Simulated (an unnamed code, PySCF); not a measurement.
Conformers of C3H8S (SMILES CCSC), B3LYP-D3(BJ)/def2-TZVP minima.

A (charge 0, multiplicity 1):
```xyz
12

C     -1.936    -0.326     0.061
C     -0.576    -0.055    -0.565
S      0.709    -0.007     0.726
C      2.158     0.326    -0.308
H     -2.201     0.454     0.776
H     -1.944    -1.283     0.585
H     -2.708    -0.356    -0.710
H     -0.577     0.901    -1.092
H     -0.319    -0.837    -1.284
H      2.056     1.277    -0.832
H      3.020     0.381     0.355
H      2.319    -0.476    -1.029
```

B (charge 0, multiplicity 1):
| atom | x (Å) | y (Å) | z (Å) |
|---|---|---|---|
| C | -1.5036 | 0.2735 | -0.0399 |
| C | -0.5851 | -0.9381 | -0.1166 |
| S | 0.7821 | -0.7870 | -1.3098 |
| C | 1.7891 | 0.4846 | -0.5010 |
| H | -0.9681 | 1.1598 | 0.3028 |
| H | -2.3197 | 0.0892 | 0.6635 |
| H | -1.9335 | 0.4961 | -1.0170 |
| H | -1.1380 | -1.8181 | -0.4496 |
| H | -0.1633 | -1.1754 | 0.8628 |
| H | 1.2760 | 1.4444 | -0.4592 |
| H | 2.6912 | 0.5982 | -1.1004 |
| H | 2.0728 | 0.1728 | 0.5050 |

The values were computed with the unnamed code with Gaussian orbitals; PySCF for the dispersion terms. Values without a source in brackets are computed.

Task: Rank these by electronic energy (lowest first), as BHLYP-D3(BJ)/def2-TZVPP gives it.

Result: B (0.00 kcal/mol), A (0.06 kcal/mol)
